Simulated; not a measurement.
Input:

Input:
```yaml
crystal:
  periodic: [false, false, false]
  atoms:
    - {symbol: B, position_ang: [-0.61802600, 0.41469115, 0.02416884]}
    - {symbol: F, position_ang: [0.52723220, -0.20936331, -0.00695393]}
    - {symbol: H, position_ang: [-1.65495985, -0.18918598, -0.05825890]}
basis:
  gaussian:
    orbitals: def2-TZVP
magnetization: {spin_polarized: true, initial_magnetization: 1}
correlation: {method: mp2, electrons: outside_noble_gas}
relax: {f_tol: 0.003, max_steps: 100}
```

Task: Which total energy does the run end on?

Result: -125.06186 Eh (MP2/def2-TZVP). The basis has 68 functions.
